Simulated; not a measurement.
Reaction (redistribution): `[F][Zn][CH2][SeH]` + `NC[SiH2]S` → `N[CH2][Zn][F]` + `S[SiH2]C[SeH]`

Gas-phase electronic energies from the program, PBE0-D4/def2-TZVP geometries. CCSD(T)/CBS adds triple-zeta CCSD(T) − MP2 to the extrapolated MP2 energy (def2 sets, frozen cores). DFT in def2-TZVPP. B3LYP here is the variant with VWN-RPA as its local correlation; programs differ in this. For Se outer-core shells are correlated without core-valence functions, which leaves a few kJ/mol of doubt a bond. Scalar relativity is left out up to krypton. One conformer a species, not always the lowest.

```json
{"level": "ωB97X-V", "ΔE (kJ/mol)": "8.2"}
{"level": "ωB97M-V", "ΔE (kJ/mol)": "7.1"}
{"level": "B2PLYP", "ΔE (kJ/mol)": "6.7"}
{"level": "B3LYP", "ΔE (kJ/mol)": "5.9"}
```

Task: What does CCSD(T)/CBS give? (Estimate.)

Result: the program gave: +7.1 kJ/mol. The listed levels differ from it by 1.1, 0.0, -0.4, -1.2 kJ/mol.

Largest T1 diagnostic among the species: 0.015.

In def2-TZVPP, CCSD(T) changes the Hartree–Fock value by −6.0 kJ/mol (the triples alone add −0.8 kJ/mol) and MP2 changes it by −6.9 kJ/mol.

CCSD(T)/CBS has its own doubt, a few kJ/mol and more with outer-core shells, so smaller differences from it don't rank the levels.

Wall times of runs on species here (7 to 11 atoms): PBE0-D4/def2-TZVPP single point (4 runs), 2.3 to 4 s each; PBE0-D4/def2-TZVP vibrational analysis, 2.5 min. They ran on 4 threads of Arm Neoverse V1 (where recorded). Some hosts were shared, so the times are rough. The program was a development build.
